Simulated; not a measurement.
Two isomers of C2H8GaNSi: A = `[CH3][GaH]/[N]=C\[SiH3]`, B = `[SiH3][CH2][Ga]1[CH2][NH]1`.

Calculated with an electronic-structure code (gas phase, PBE0-D4/def2-TZVP geometries, no zero-point term in ΔE). CCSD(T)/CBS adds triple-zeta CCSD(T) − MP2 to the extrapolated MP2 energy (def2 sets, frozen cores). DFT in def2-TZVPP. B3LYP here is the variant with VWN-RPA as its local correlation; programs differ in this. For Ga outer-core shells are correlated without core-valence functions, which leaves a few kJ/mol of doubt a bond. Scalar relativity is left out up to krypton. One conformer a species, not always the lowest.

**Question.** Which isomer does CCSD(T)/CBS put lower? Give the gap. (An estimate is asked.)

**Answer.** Computed: A, by 16.1 kcal/mol.

**Question.** Give E(B) − E(A) in kcal/mol with HF/def2-TZVPP, B3LYP, PBE0-D4, CCSD/def2-TZVPP, B3LYP-D4, CCSD(T)/def2-TZVPP, MP2/def2-TZVPP. (An estimate is asked.)

**Answer.** Computed: HF/def2-TZVPP 27.7, B3LYP 21.7, PBE0-D4 15.7, CCSD/def2-TZVPP 18.7, B3LYP-D4 21.8, CCSD(T)/def2-TZVPP 18.0, MP2/def2-TZVPP 14.8. None reverses the order clearly.

Largest T1 diagnostic: 0.015.

From PBE to PBE0 (25 % exact exchange), in def2-TZVPP and without D4, E(B) − E(A) moves by −1.0 kcal/mol. In def2-TZVPP, CCSD(T) changes the Hartree–Fock value by −9.7 kcal/mol (the triples alone add −0.7 kcal/mol) and MP2 changes it by −12.9 kcal/mol.

Wall times of runs on species here (13 atoms): PBE0-D4/def2-TZVPP single point (2 runs), 2.6 to 3.9 s each; B3LYP-D4/def2-TZVPP single point (2 runs), 2.8 to 6.5 s each; CCSD(T)/def2-TZVPP single point (2 runs), 4.9 to 5.5 s each; PBE0-D4/def2-TZVP relaxation (2 runs), 38 to 70 s each. They ran on one NVIDIA H100 GPU, with 2 threads of AMD EPYC 7R13. The hosts and some GPUs were shared, and the program was a development build.
